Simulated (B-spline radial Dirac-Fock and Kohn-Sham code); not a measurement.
## Scattering functions of No²⁵⁺

System: nobelium as No²⁵⁺ in the configuration [Xe] 4f14 5d9.

The run's input, task.json:

```json
{"items": [{
  "Z": 102,
  "q": 25,
  "cfg": [[1, 0, 2], [2, 0, 2], [2, 1, 6], [3, 0, 2], [3, 1, 6], [3, 2, 10], [4, 0, 2], [4, 1, 6], [4, 2, 10], [4, 3, 14], [5, 0, 2], [5, 1, 6], [5, 2, 9]],
  "A": 259,
  "rrms": 5.8989,
  "do": ["scatter"],
  "s": [0.0, 0.05, 0.06, 0.07, 0.09, 0.11, 0.14, 0.17, 0.21, 0.27, 0.33, 0.41, 0.52, 0.64, 0.8, 1.0, 1.25, 1.56, 1.94, 2.43, 3.03, 3.78, 4.71],
  "pz": [0, 0.1, 0.2, 0.3, 0.4, 0.5, 0.6, 0.8, 1.0, 1.2, 1.4, 1.6, 1.8, 2.0, 2.5, 3.0, 4.0, 5.0, 7.0, 10.0, 15.0, 20.0, 30.0, 40.0, 60.0, 100.0],
  "hv_scatter": [1000, 5000, 17479.3, 20000, 30000, 200000, 500000, 1000000]
}]}
```

Launch: `python xray_run.py task.json out`

The computed values come from a radial finite-basis atomic code: Dirac-Fock orbitals of the configuration average with a finite nucleus. f₀ is the Fourier transform of the spherical electron density, S the Waller-Hartree incoherent function, and s = sin θ/λ.

```csv
s (Å⁻¹),f₀,S
0,77.000,0.000
0.05,76.802,0.161
0.06,76.716,0.231
0.07,76.613,0.314
0.09,76.363,0.516
0.11,76.052,0.764
0.14,75.476,1.220
0.17,74.774,1.767
0.21,73.653,2.619
0.27,71.620,4.108
0.33,69.234,5.770
0.41,65.654,8.120
0.52,60.336,11.385
0.64,54.517,14.836
0.8,47.450,19.224
1,40.293,24.371
1.25,33.669,30.010
1.56,27.562,35.556
1.94,21.810,40.884
2.43,16.851,46.628
3.03,13.666,52.526
3.78,11.260,58.060
4.71,8.626,62.529
```

f₀ starts at the number of electrons, 77, and has fallen to half at s ≈ 1.07 Å⁻¹. The sum of ⟨r²⟩ over the electrons is 10.76 bohr².
